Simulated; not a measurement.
Reactions of CH$_{5}$AlClN (`[CH3][Al]([NH2])[Cl]`).

Calculated with an electronic-structure code (gas phase, PBE0-D4/def2-TZVP geometries, no zero-point term in ΔE). CCSD(T)/CBS is the MP2 limit (def2-TZVPP, def2-QZVPP) plus CCSD(T) − MP2 in def2-TZVPP, frozen cores. This one scheme is used for every species. Elements past krypton have def2 core potentials. For Br, Ge, In, Sn outer-core shells are correlated without core-valence functions, which leaves a few kJ/mol of doubt a bond. Scalar relativity is left out up to krypton. One conformer a species, not always the lowest.

Task: Order these by ΔE at CCSD(T)/CBS, lowest first. (Best estimate.)
A. `[CH3][Al]([NH2])[Cl]` + `O[SiH2]CS` → `[NH2][Al]([SH])[Cl]` + `CC[SiH2]O`
B. `[CH3][Al]([NH2])[Cl]` + `O[SiH](F)O[SiH2]Cl` → `CO[SiH](F)O[SiH2]Cl` + `[NH2][AlH][Cl]`
C. `[CH3][Al]([NH2])[Cl]` + `[SH][In]([SH])[Br]` → `[CH3][Al]([Cl])[Br]` + `[NH2][In]([SH])[SH]`
D. `[CH3][Al]([NH2])[Cl]` + `SB(S)S` → `[CH3][Al]([SH])[Cl]` + `NB(S)S`
E. `[CH3][Al]([NH2])[Cl]` + `C=CCC=O` → `[CH3][Al]([NH2])[CH]=O` + `C=CCCl`
F. `[CH3][Al]([NH2])[Cl]` + `N=[C](F)[GeH3]` → `[CH3][Al]([NH2])[C](=N)F` + `[Cl][GeH3]`
G. `[CH3][Al]([NH2])[Cl]` + `C[O][SnH]([OH])[Br]` → `[CH3][Al]([NH2])[Br]` + `C[O][SnH]([OH])[Cl]`
H. `[CH3][Al]([NH2])[Cl]` + silanol → `[CH3][Al]([Cl])[O][SiH3]` + NH₃

Result: A (-24.5 kcal/mol), H (-16.5 kcal/mol), D (-13.3 kcal/mol), G (+3.5 kcal/mol), C (+13.8 kcal/mol), F (+16.7 kcal/mol), B (+25.8 kcal/mol), E (+57.3 kcal/mol).

Largest T1 diagnostic: 0.014, for `[NH2][In]([SH])[SH]`.

Wall-clock times of runs on species here (4 to 13 atoms): PBE0-D4/def2-TZVPP single point (25 runs), 0.46 to 7.5 s each on 2 to 4 threads, plus one NVIDIA H100 GPU for one of the runs; PBE0-D4/def2-TZVP vibrational analysis (20 runs), 7.5 s to 3.7 min each on 2 to 4 threads. They ran on various AMD EPYC, Arm Neoverse and Intel Xeon processors (where recorded). Some hosts and some GPUs were shared, and the program was a development build.
